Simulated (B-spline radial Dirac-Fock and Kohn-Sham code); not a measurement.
# Scattering functions of Sb⁵⁺

System: Sb⁵⁺, configuration 1s2 2s2 2p6 3s2 3p6 3d10 4s2 4p6 4d9 5p1 (not the ground configuration).

Calculated with a radial finite-basis atomic code, using Dirac-Fock densities. f₀ is the Fourier transform of the spherical electron density, S the Waller-Hartree incoherent function, and s = sin θ/λ.

```csv
s (Å⁻¹),f₀,S
0,46.000,0.000
0.03,45.845,0.178
0.04,45.725,0.313
0.05,45.572,0.483
0.07,45.173,0.913
0.08,44.929,1.166
0.1,44.360,1.734
0.13,43.327,2.687
0.16,42.123,3.701
0.21,39.863,5.421
0.26,37.443,7.116
0.33,34.039,9.393
0.41,30.391,11.819
0.51,26.475,14.631
0.65,22.370,18.239
0.82,19.101,21.968
1.03,16.338,25.471
1.29,13.456,28.607
1.62,10.251,31.630
2.04,7.435,34.581
2.57,5.680,37.287
3.23,4.636,39.621
4.07,3.594,41.589
```

f₀ starts at the number of electrons, 46, and has fallen to half at s ≈ 0.63 Å⁻¹. The sum of ⟨r²⟩ over the electrons is 23.55 bohr².
